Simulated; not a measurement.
acetic acid (C$_{2}$H$_{4}$O$_{2}$), singlet, geometry from GFN2-xTB, atoms displaced at random by about 0.02 Å a coordinate. Base run: B3LYP/def2-SVP.

The input:
Input:
```yaml
crystal:
  periodic: [false, false, false]
  atoms:
    - {symbol: C, position_ang: [0.00153843, 0.13064275, -0.00550524]}
    - {symbol: O, position_ang: [0.18867680, 1.34993314, 0.00593179]}
    - {symbol: O, position_ang: [-1.23653356, -0.40013151, 0.02877461]}
    - {symbol: H, position_ang: [-1.92502878, 0.32446253, 0.01077714]}
    - {symbol: C, position_ang: [1.08418332, -0.90672469, -0.00948952]}
    - {symbol: H, position_ang: [1.99202451, -0.38660743, -0.02153002]}
    - {symbol: H, position_ang: [0.94983669, -1.51673346, 0.84043465]}
    - {symbol: H, position_ang: [0.95388813, -1.52518869, -0.91463824]}
basis:
  gaussian:
    orbitals: def2-SVP
hamiltonian:
  xc: b3lyp
relax: {}
```

Variants of this job, named by their change:

| change | ΔE vs base (µEh) | optimiser steps | core-seconds (rough) |
|---|---|---|---|
| base | 0.0 | 8 | 20 |
| relax = max_displacement: 0.02 | 0.0 | 9 | 20 |
| relax = f_tol: 0.05 | 2.7 | 6 | 10 |
| relax = f_tol: 0.002 | 0.1 | 7 | 10 |
| relax = f_tol: 0.0005 | -0.1 | 12 | 20 |
| relax = escape_saddle: false | 0.0 | 8 | 20 |
| relax = f_tol: 0.1 | 17.1 | 5 | 10 |
